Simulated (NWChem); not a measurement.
|  | SMILES | formula | geometry optimised at |
|---|---|---|---|
| A | [Cd]([SH])[F] | CdHSF | PBE-D3(BJ)/def2-SVP |
| B | [OH][SnH2][F] | SnH3OF | PBE0/def2-SVP |
| C | [F][Be][SH] | BeHSF | B3LYP/6-31G* (spherical d) |
| D | N#CC1=CCC1 | C5H5N | PBE0/def2-SVP |

Q: Rank by dipole moment, lowest first, as NWChem gives it at PBE/def2-SVP; def2 core potentials past Kr. Flexible species stand in one conformer each, which need not be the lowest.

A: C (1.07 D), A (1.56 D), B (2.11 D), D (4.17 D)
